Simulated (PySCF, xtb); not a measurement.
C₆H₈, SMILES C1CCC=CC=1.

Geometry optimised at ωB97X-D3(BJ)/def2-SVP. One conformer was computed; it need not be the lowest.

Calculation: IEF-PCM-M06-2X/def2-SVP (PySCF).

The values are the electrostatic part of the solvation free energy, E(continuum) − E(gas) at the gas-phase geometry, in a cavity of scaled van der Waals radii (PySCF's table); cavitation and dispersion terms are not included. In vacuum the orbital gap is 7.53 eV. The dipole moment in vacuum is 0.44 D.

| solvent | ε | ΔG(elec) (kcal/mol) | dipole (D) | gap (eV) |
|---|---|---|---|---|
| water | 78.36 | -2.0 | 0.65 | 7.54 |
| 2-propanol | 19.26 | -1.9 | 0.64 | 7.53 |
| cyclohexanone | 15.62 | -1.8 | 0.63 | 7.53 |

For comparison, GFN2-xTB/ALPB(water) (xtb, at the GFN2-xTB geometry, all terms of that model) gives -0.5 kcal/mol.
